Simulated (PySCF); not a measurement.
Al(Me)(OH)(PH2) (CH₆AlOP), SMILES [CH3][Al]([OH])[PH2]. Atoms are numbered in the order given.

```xyz
10

Al     0.2831    -0.2561     0.2741
C      2.1310    -0.5172    -0.2696
H      2.2016    -1.2575    -1.0859
H      2.7458    -0.8901     0.5657
H      2.5919     0.4103    -0.6493
O     -0.1992    -0.9783     1.7460
H     -1.0693    -0.9535     2.1521
P     -1.2171     1.0828    -0.9278
H     -2.3006     0.1577    -0.7956
H     -0.7847     0.5502    -2.1834
```

Geometry optimised at r2SCAN-D4/def2-SVP. The values are those of a single conformer.

These are CAM-B3LYP/def2-TZVP (PySCF) values and carry that method's errors.

ESP charges are fitted to the potential on shells at 1.4 to 2.0 van der Waals radii. Atomic charges (e):

| atom | ESP fit | meta-Löwdin | IAO | Mulliken | Löwdin |
|---|---|---|---|---|---|
| Al1 | 0.85 | 0.92 | 1.05 | 0.56 | ? |
| C2 | -0.49 | -0.65 | -0.81 | -0.57 | -0.49 |
| H3 | 0.08 | 0.13 | 0.15 | 0.13 | 0.14 |
| H4 | 0.12 | 0.13 | 0.16 | 0.14 | 0.14 |
| H5 | 0.09 | 0.13 | 0.15 | 0.13 | 0.14 |
| O6 | -0.81 | -0.78 | -0.82 | -0.54 | ? |
| H7 | 0.42 | 0.35 | 0.36 | 0.31 | ? |
| P8 | -0.37 | -0.25 | -0.21 | -0.27 | 0.05 |
| H9 | 0.05 | 0.01 | -0.01 | 0.05 | 0.03 |
| H10 | 0.06 | 0.02 | -0.01 | 0.06 | 0.03 |

Task: Some entries are withheld; supply them. (Estimate from the structure and the level; the computed values follow.)

Result: 
- Al1, Löwdin: -0.08
- O6, Löwdin: -0.13
- H7, Löwdin: 0.18
